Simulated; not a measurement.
Geometry optimisation, DFT r2SCAN-D3(BJ), scalar-relativistic, plane waves, PAW.

Input file:

```yaml
accuracy: low
crystal:
  lattice:
    - [7.173877, 0.0, 0.0]
    - [0.0, 7.173877, 0.0]
    - [0.0, 0.0, 7.173877]
  atoms:
    - { symbol: O, position: [0.8253457, 0.4665194, 0.5321536] }
    - { symbol: H, position: [0.83057, 0.5757587, 0.4529832] }
    - { symbol: H, position: [0.8328459, 0.3631137, 0.4456699] }
    - { symbol: O, position: [0.8168226, 0.2729099, 0.0296943] }
    - { symbol: H, position: [0.8450225, 0.4014562, -0.0004565] }
    - { symbol: H, position: [0.9378504, 0.2133113, 0.0350548] }
    - { symbol: O, position: [0.5280396, 0.1439457, 0.421808] }
    - { symbol: H, position: [0.4747572, 0.2605481, 0.3794603] }
    - { symbol: H, position: [0.4371154, 0.0511932, 0.3849541] }
    - { symbol: O, position: [0.0417512, 0.7565244, 0.233639] }
    - { symbol: H, position: [-0.0031244, 0.7965368, 0.1127521] }
    - { symbol: H, position: [0.116118, 0.647199, 0.2063258] }
    - { symbol: O, position: [0.2650219, 0.2851388, 0.8306864] }
    - { symbol: H, position: [0.3328748, 0.3937202, 0.7878552] }
    - { symbol: H, position: [0.1970251, 0.2439685, 0.721554] }
    - { symbol: O, position: [0.9477725, 0.9239349, 0.6465046] }
    - { symbol: H, position: [1.0722715, 0.8719621, 0.6412815] }
    - { symbol: H, position: [0.8695369, 0.8265137, 0.5953504] }
    - { symbol: O, position: [0.5144463, 0.7561346, 0.3104751] }
    - { symbol: H, position: [0.4612254, 0.6921007, 0.2041941] }
    - { symbol: H, position: [0.6265249, 0.6860871, 0.3380465] }
    - { symbol: O, position: [0.52466, 0.748933, 0.698543] }
    - { symbol: H, position: [0.5016806, 0.8247728, 0.5892328] }
    - { symbol: H, position: [0.4968002, 0.623331, 0.6575989] }
    - { symbol: Li, position: [0.5247882, 0.9894563, 0.0276322] }
    - { symbol: Cl, position: [0.143595, 0.2104236, 0.3608252] }
basis:
  ecutwfc: 500.0
kpoints:
  mp_grid: { grid: [1, 1, 1] }
hamiltonian:
  xc: r2scan
  dispersion: d3bj
scf:
  occupations: { method: fermi_dirac, width: 0.02 }
  lower_state_search: "off"
relax:
  f_tol: 0.3
  max_steps: 15
  adjacent_minimum: "off"
output:
  write_density: true
  write_potential: true
  elf: true
  volumetric_format: npy
```

Command:

```bash
$ dft run input.yaml --threads 1 --pin off --max-ram 3072MiB --backend cpu --events-out ev --progress --plain --runs-dir out
```

Where does it end, and by what steps?

The run ended unconverged. Limits of this set-up: coarse k mesh, low accuracy level. After 14 steps the energy has fallen by 4.942 eV; H24 moved furthest, 1.84 Å. Joined: O4–Li25 (2.92 → 1.93 Å), O7–Li25 (3.04 → 2.02 Å), O13–Li25 (3.16 → 1.97 Å), O19–Li25 (2.63 → 1.91 Å).

| step | energy less start (eV) | largest force component (eV/Å) | accepted |
| --- | --- | --- | --- |
| 0 | 0.0000 | 1.111 | yes |
| 1 | -0.8297 | 2.726 | yes |
| 2 | -1.3774 | 2.705 | yes |
| 3 | -1.9087 | 2.027 | yes |
| 4 | -2.5150 | 1.569 | yes |
| 5 | -2.8284 | 1.348 | yes |
| 6 | -3.2328 | 1.283 | yes |
| 7 | -3.5388 | 1.076 | yes |
| 8 | -3.8273 | 0.934 | yes |
| 9 | -4.1195 | 1.084 | yes |
| 10 | -4.3927 | 0.826 | yes |
| 11 | -4.6307 | 0.633 | yes |
| 12 | -4.7700 | 0.522 | yes |
| 13 | -4.8635 | 0.505 | yes |
| 14 | -4.9415 | 0.330 | yes |

```xyz
26
Lattice="7.1739 0.0000 0.0000 0.0000 7.1739 0.0000 0.0000 0.0000 7.1739" Properties=species:S:1:pos:R:3
O 5.477 4.469 2.719
H 6.179 4.965 2.261
H 5.932 3.616 2.874
O 5.414 1.115 0.538
H 5.866 1.114 -0.318
H 6.110 1.350 1.195
O 3.280 0.945 2.638
H 3.708 1.805 2.725
H 2.326 1.171 2.688
O 0.700 4.960 1.206
H 0.376 5.226 0.321
H 0.615 3.988 1.303
O 2.572 0.935 6.588
H 2.540 1.883 6.434
H 1.708 0.585 6.311
O 7.187 6.252 5.935
H 7.647 5.893 5.170
H 6.264 6.340 5.606
O 3.410 5.501 1.013
H 2.479 5.253 1.172
H 3.963 4.963 1.598
O 4.683 6.272 4.715
H 4.199 6.951 4.213
H 4.878 5.580 4.056
Li 3.737 7.374 0.820
Cl 0.341 2.113 2.574
```

Run time: 2.4 min on 1 thread of Intel(R) Xeon(R) 6975P-C (Granite Rapids) (shared host), peak memory 0.77 GiB.
